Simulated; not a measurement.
Results of a calculation; reference values are marked as such.
Cr, 24 electrons, occupied as [Ne] 3s2 3p5 3d5 4s1 5s1 (not the ground configuration). Code: a radial shooting solver on a logarithmic mesh with Libxc functionals. Model: non-relativistic Kohn-Sham, LDA (Slater exchange, Perdew-Wang correlation), spin-polarised, spherical densities, point nucleus; open shells are filled with parallel spins first.

X-ray form factor f0, the Fourier transform of the density (f0(0) = 24):

sin(theta)/lambda (1/angstrom)  f0 (electrons)
0.05                                    22.714
0.1                                     21.244
0.15                                    19.700
0.2                                     17.997
0.25                                    16.350
0.3                                     14.826
0.4                                     12.213
0.5                                     10.221
0.6                                      8.799
0.8                                      7.113
1                                        6.121
1.25                                     5.098
1.5                                      4.147
2                                        2.673

The calculation behind this took 0.17 s on one thread (processor not recorded).
